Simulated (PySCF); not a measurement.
## What went wrong, or what changed?

The sound run of Ra(SH)2 (singlet) uses PySCF 2.14.0, RKS PBE, Ra CRENBL with ECP78, S def2-SVP, H def2-SVP; non-relativistic Hamiltonian with scalar-relativistic core potentials where named; density fitting; no spin-orbit coupling, grid (50, 194), threshold 1e-8 and 55 cycles at the relaxed geometry:
```xyz
5

Ra   -1.7225    0.0000    0.0000
S    -0.0587    0.3722    2.3975
H     1.1652    0.1985    1.8212
S    -0.0587   -0.3722   -2.3975
H     1.1652   -0.1985   -1.8212
```
This run, with dm0 from free metal ions and neutral atoms, differs:

```python
mol = gto.M(atom='''
Ra    -1.72245     0.00000    -0.00000
S     -0.05869     0.37216     2.39747
H     -1.04693     0.04643     0.42605
S     -0.05869    -0.37216    -2.39747
H      1.16520    -0.19847    -1.82121''',
    basis={'Ra': 'CRENBL', 'S': 'def2-SVP', 'H': 'def2-SVP'},
    ecp={'Ra': 'CRENBL'},
    charge=0, spin=0)
mf = dft.RKS(mol, xc='PBE')
mf.grids.atom_grid = (50, 194)
mf = mf.density_fit()  # fitting sets: Ra AutoAux, S def2-universal-JKFIT, H def2-universal-JKFIT
mf.conv_tol = 1e-08; mf.max_cycle = 99
mf.kernel(dm0)
mf.nuc_grad_method().kernel()
```

**Question.** What was changed, and how did it end?

**Answer.** One atom was put far too close to the first. It converged in 16 cycles, 50.051 eV from the sound run, largest force component 153.22 eV/Å. The cycle limit differs too. These settings are unsound on purpose: the numbers aren't the compound's.
```
init E= -845.103405563514
cycle= 1 E= -810.693272531709  delta_E= 34.4  |g|= 4.19  |ddm|= 14.3
cycle= 2 E= -789.089402058683  delta_E= 21.6  |g|= 7.45  |ddm|= 23.9
cycle= 3 E= -817.907762405209  delta_E= -28.8  |g|= 1.88  |ddm|= 22.6
cycle= 4 E= -819.084719013124  delta_E= -1.18  |g|= 0.755  |ddm|= 6.36
cycle= 5 E= -815.874361610708  delta_E= 3.21  |g|= 2.19  |ddm|= 10.4
...
cycle= 14 E= -819.339480477896  delta_E= -2.72e-06  |g|= 0.000235  |ddm|= 0.01
cycle= 15 E= -819.339480500044  delta_E= -2.21e-08  |g|= 6.4e-05  |ddm|= 0.000716
cycle= 16 E= -819.339480501949  delta_E= -1.91e-09  |g|= 5.48e-06  |ddm|= 0.000303
Extra cycle  E= -819.339480501648  delta_E= 3.02e-10  |g|= 2.63e-05  |ddm|= 0.00012
converged SCF energy = -819.339480501648
```

Run from Python with OMP_NUM_THREADS=2; the lines above give its settings.
It took 2.6 s on 2 threads of Intel(R) Xeon(R) 6975P-C (Granite Rapids), on a shared host.
